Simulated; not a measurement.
Exchange energies: the exact (Fock) value of the Kohn-Sham orbitals and density-functional approximations, in hartree. Species: Rb+ [Kr]; C4+ [He]; P [Ne] 3s2 3p3; He [He]; Pb3+ [Xe] 4f14 5d10 6s1. Method: non-relativistic Kohn-Sham, exchange-only LDA, spin-polarised, spherical densities, point nucleus; computed with a radial shooting solver on a logarithmic mesh with Libxc functionals. Every spin shell is full or empty, so the densities are truly spherical. Functionals are evaluated on that one density, not self-consistently.

functional       Rb+       C4+         P         He      Pb3+
exact       -97.5928  -3.49162  -22.5219  -0.986982  -358.249
LDA          -92.257   -2.9996   -20.710   -0.85278   -344.74
PBEsol       -95.155   -3.2786   -21.735   -0.93475   -351.85
RPBE         -97.430   -3.4885   -22.541   -0.99693   -357.41
OPTX         -98.478   -3.4778   -22.532   -0.99091   -365.14
WC           -96.664   -3.3598   -22.166   -0.95853   -356.01
AM05         -92.679   -3.1119   -20.941   -0.88497   -345.45
SOGGA        -95.138   -3.2709   -21.725   -0.93266   -351.82
B86b         -97.650   -3.4628   -22.553   -0.98930   -358.21
EV93         -97.538   -3.6345   -22.828    -1.0407   -356.38
revTPSS      -96.798   -3.4959   -22.433   -0.99302   -355.00
r2SCAN       -97.576   -3.4971   -22.534   -0.99407   -357.58
MS2          -97.163   -3.4990   -22.557   -0.99636   -355.83

Cost: 5 timed runs behind this took 0.06 to 0.3 s of wall time each (median 0.12 s), on one thread (processor not recorded).
